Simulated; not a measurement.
Species: Mc I. Configuration: [Rn] 5f14 6d10 7s2 7p3 (a chosen configuration; the ground configuration is not known). Method: scalar-relativistic Kohn-Sham, r2SCAN, spin-polarised, spherical densities, finite nucleus; open shells are filled with parallel spins first (spin-orbit coupling, left out, can overturn this in heavy ions); meta-GGA in the generalised Kohn-Sham scheme; Fermi nuclear charge, rms radius 6.1 fm (estimated from 0.836 A^(1/3) + 0.57 fm); computed with a radial shooting solver on a logarithmic mesh with Libxc functionals.

Local quantities along the radius. ELF = 1/(1 + alpha^2) is the electron localisation function; alpha = (tau - tau_W)/tau_unif compares the Pauli kinetic energy density with that of the uniform gas (summed over spins); r v_xc is r times the local exchange-correlation potential of spin up (hartree bohr, multiplicative part alone); s = |grad rho|/(2 (3 pi^2)^(1/3) rho^(4/3)) is the reduced gradient. tau is taken from the large components.

r (bohr),ELF,alpha,r v_xc,s
0.001141,1.000,0.01996,-0.2718,0.9210
0.001338,0.999,0.02365,-0.2950,0.8745
0.001571,0.999,0.02846,-0.3201,0.8362
0.001843,0.999,0.03483,-0.3470,0.8060
0.002163,0.998,0.04346,-0.3758,0.7835
0.002538,0.997,0.05544,-0.4062,0.7688
0.002979,0.995,0.07251,-0.4383,0.7617
0.003496,0.991,0.09750,-0.4720,0.7622
0.004102,0.982,0.1351,-0.5078,0.7696
0.004814,0.964,0.1931,-0.5462,0.7828
0.005649,0.925,0.2841,-0.5850,0.7987
0.00663,0.846,0.4270,-0.6117,0.8108
0.00778,0.707,0.6432,-0.5960,0.8073
0.00913,0.533,0.9362,-0.5401,0.7700
0.01071,0.393,1.244,-0.5368,0.6819
0.01257,0.334,1.414,-0.6046,0.5474
0.01475,0.363,1.326,-0.6834,0.4077
0.01731,0.471,1.061,-0.7440,0.3143
0.02032,0.612,0.7964,-0.8712,0.2869
0.02384,0.718,0.6269,-0.9651,0.3116
0.02798,0.758,0.5651,-1.029,0.3667
0.03284,0.725,0.6163,-1.068,0.4321
0.03853,0.603,0.8109,-1.058,0.4796
0.04522,0.432,1.146,-1.008,0.4601
0.05307,0.347,1.373,-0.9642,0.3436
0.06227,0.416,1.185,-1.142,0.2181
0.07367,0.588,0.8366,-1.381,0.1971
0.08645,0.689,0.6718,-1.518,0.2667
0.1014,0.657,0.7218,-1.528,0.3643
0.119,0.486,1.028,-1.402,0.4154
0.1397,0.343,1.383,-1.248,0.3196
0.1639,0.423,1.168,-1.523,0.1751
0.1924,0.621,0.7813,-1.793,0.1849
0.2258,0.702,0.6523,-1.902,0.3051
0.2649,0.610,0.7989,-1.731,0.4537
0.3109,0.372,1.300,-1.453,0.5033
0.3649,0.305,1.509,-1.292,0.3060
0.4282,0.516,0.9679,-1.726,0.1889
0.5025,0.650,0.7338,-1.886,0.2699
0.5897,0.606,0.8062,-1.799,0.3902
0.692,0.489,1.023,-1.644,0.4654
0.812,0.430,1.150,-1.569,0.4611
0.9529,0.483,1.034,-1.551,0.4386
1.118,0.555,0.8946,-1.517,0.4690
1.312,0.565,0.8781,-1.446,0.5439
1.54,0.524,0.9526,-1.345,0.6362
1.807,0.480,1.042,-1.279,0.7317
2.121,0.467,1.068,-1.255,0.8263
2.489,0.505,0.9892,-1.219,0.9211
2.921,0.576,0.8573,-1.154,1.035
3.427,0.627,0.7707,-1.056,1.222
4.022,0.613,0.7941,-0.9091,1.558
4.72,0.512,0.9761,-0.7543,2.153
5.539,0.325,1.442,-0.4901,3.216
6.5,0.131,2.572,-0.1226,5.168
7.628,0.032,5.491,-0.2125,8.940
8.951,0.005,14.26,-0.1493,16.85
10.5,0.000,45.79,-0.07718,35.02

On this mesh the ELF has minima near r = 0.013, 0.053, 0.14, 0.36, 0.81, 2.1 bohr, which separate the shells, and maxima near 0.028 (0.76), 0.086 (0.69), 0.23 (0.70), 0.50 (0.65), 1.3 (0.56), 3.4 (0.63).

Self-consistent cycle (total energy in hartree, residual of the potential): 1: -50428.69995, 2e+01; 2: -50433.51963, 1e+01; 3: -50433.41522, 2e+00; 4: -50433.11923, 3e-01; 5: -50433.25350, 2e-02; 6: -50433.26907, 2e-03; 7: -50433.26940, 3e-04; 8: -50433.26953, 6e-05; 9: -50433.26952, 7e-06; 10: -50433.26952, 1e-06.

The calculation behind this took 0.38 s on one thread (processor not recorded).
